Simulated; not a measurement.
Question: Coulomb parameter of the 3d shell of the nickel ion Ni3+ in the model configuration [Ar] 3d6 4s1, as a second difference U = [E(n + 0.5) + E(n - 0.5) - 2 E(n)] / (0.5)^2 with all orbitals relaxed. "Bare": the charge of the atom changes with n. "Screened": the 4s shell takes up the change at fixed total charge, which measures U(3d,3d) + U(4s,4s) - 2 U(3d,4s). Calculated with a radial shooting solver on a logarithmic mesh with Libxc functionals: scalar-relativistic Kohn-Sham, PBE, spin-unpolarised, spherical densities, point nucleus. Estimate both.

Answer: U(bare) = 21.320 eV, U(screened by 4s) = 5.574 eV, against the Slater integral F0(3d,3d) = 29.398 eV with frozen orbitals.

Time and hardware: 5 timed runs behind this took 0.06 s of wall time each, on one thread (processor not recorded).
